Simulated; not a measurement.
The numbers below are computed, except where a source is named.
Rn LXV, 22 electrons, occupied as [Ar] 3d4. Level of theory: scalar-relativistic Kohn-Sham, LDA (Slater exchange, VWN5 correlation), spin-polarised, spherical densities, finite nucleus; open shells are filled with parallel spins first (spin-orbit coupling, left out, can overturn this in heavy ions); Fermi nuclear charge, rms radius 5.6915 fm (a radial shooting solver on a logarithmic mesh with Libxc functionals).

Unscreened Slater integrals over Kohn-Sham orbitals (eV). They are taken over the spin-up orbitals. Empty in this configuration: 4s.

integral,value
"F0(3d,3d)",175.90
"F2(3d,3d)",90.990
"F4(3d,3d)",58.879
"F0(3d,3p)",163.35
"F2(3d,3p)",78.319
"G1(3d,3p)",83.139
"G3(3d,3p)",55.825
"F0(3d,3s)",163.66
"G2(3d,3s)",66.454
"F0(3d,2p)",222.46
"F2(3d,2p)",67.635
"G1(3d,2p)",63.882
"G3(3d,2p)",36.790
"F0(3d,4s)",101.94
"G2(3d,4s)",10.061
"F0(3p,3p)",156.25
"F2(3p,3p)",77.873
"F0(3p,3s)",156.19
"G1(3p,3s)",101.68
"F0(3p,2p)",207.38
"F2(3p,2p)",52.991
"G0(3p,2p)",21.408
"G2(3p,2p)",23.613
"F0(3p,4s)",99.874
"G1(3p,4s)",10.632
"F0(3s,3s)",156.50
"F0(3s,2p)",204.61
"G1(3s,2p)",21.409
"F0(3s,4s)",99.896
"G0(3s,4s)",8.1907
"F0(2p,2p)",430.45
"F2(2p,2p)",202.61
"F0(2p,4s)",115.36
"G1(2p,4s)",6.5639
"F0(4s,4s)",81.690

Derived for the open shells (J is the average intra-shell exchange parameter used in DFT+U). 3d: Racah B = F2/49 - 5 F4/441 = 1.189 eV, C = 35 F4/441 = 4.673 eV, C/B = 3.93, F4/F2 = 0.647, J = (F2 + F4)/14 = 10.70 eV.

The calculation behind this took 0.13 s of wall time on one thread (processor not recorded).
